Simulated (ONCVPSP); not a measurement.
Logarithmic derivatives: Pu, ONCV

- Element: plutonium
- Generator: ONCVPSP 4.0.1
- Type: optimised norm-conserving Vanderbilt (ONCV)
- Functional: LDA (Perdew-Wang 92)
- Relativity: scalar-relativistic
- Frozen core: [Xe] 4f14 5d10
- Valence charge: 16
- Reference configuration: 5f6 6s2 6p6 6d0.5 7s1.5
- Partial waves: 6s+7s: rc 2.50 bohr, ncon 4, nbas 8, qcut 5 1/bohr, 2 projectors; 6p: rc 1.75 bohr, ncon 3, nbas 7, qcut 5.2 1/bohr, 1 projector; 6d: rc 3.35 bohr, ncon 4, nbas 8, qcut 4.9 1/bohr, 1 projector; 5f: rc 1.60 bohr, ncon 4, nbas 8, qcut 12.1 1/bohr, 1 projector
- Local potential: polynomial inside 1.15 bohr (lpopt 1, dvloc0 2 Ha)
- Core correction: none

The phase is arctan(r·R′/R) of the radial function R(r), unwrapped; energies in Ha, scanned from -3 to 5 Ha. A pole is an energy at which the radial function vanishes at the test radius. The pseudo phase is shifted by a multiple of π to meet the all-electron one at the reference energy, and phase errors are pseudo minus all-electron; the curves can meet again beyond the range given. Levels narrower than the energy grid can be missing from the lists of poles. Where the grid stepped over a known ghost or core level, its pole and its step of π were put in at the level’s energy.

```
channel  radius (bohr)  reference energy (Ha)  poles, all-electron       poles, pseudo  unbroken range about the reference energy with phases within 0.05 rad  phase error 1 Ha above the reference energy (rad)
      s           2.54                  -0.14          -1.69, 2.49  -2.06, -1.69, 2.46                                                            -2.0 to 3.9                                             -0.000
      p           1.77                  -0.82                 1.48         -0.60, 1.72                                                           -1.5 to -0.6                                             -3.121
      d           3.41                  -0.05           0.28, 2.44    0.27, 1.23, 2.88                                                              below 0.6                                             -1.606
      f           1.62                  -0.07                 0.87                0.88                                                              below 2.9                                             +0.003
```

Note: ghosts flagged at negative energy: s at -55.9 eV, p at -15.6 eV; no localised positive-energy state flagged. A true bound ghost makes a file unfit for plane-wave use.

Phases in the d channel:

```csv
E (Ha),all-electron,pseudo
-2.98,1.432,1.432
-2.54,1.418,1.418
-2.10,1.400,1.400
-1.66,1.373,1.373
-1.22,1.327,1.327
-0.78,1.231,1.230
-0.34,0.783,0.781
0.10,-1.386,-1.388
0.54,-1.747,-1.781
0.98,-2.581,-4.211
1.42,-4.387,-4.992
1.86,-4.606,-7.537
2.30,-4.692,-7.758
2.74,-4.757,-7.835
3.18,-4.842,-7.893
3.62,-5.109,-7.967
4.06,-7.298,-8.171
4.50,-7.691,-10.269
4.94,-7.777,-10.819
```

The phases are scanned on a grid, which can step over a narrow ghost, so a range of agreement may be shorter than given.

Timing: the ONCVPSP run behind this took 5.5 s (wall time) on one thread (processor not recorded).
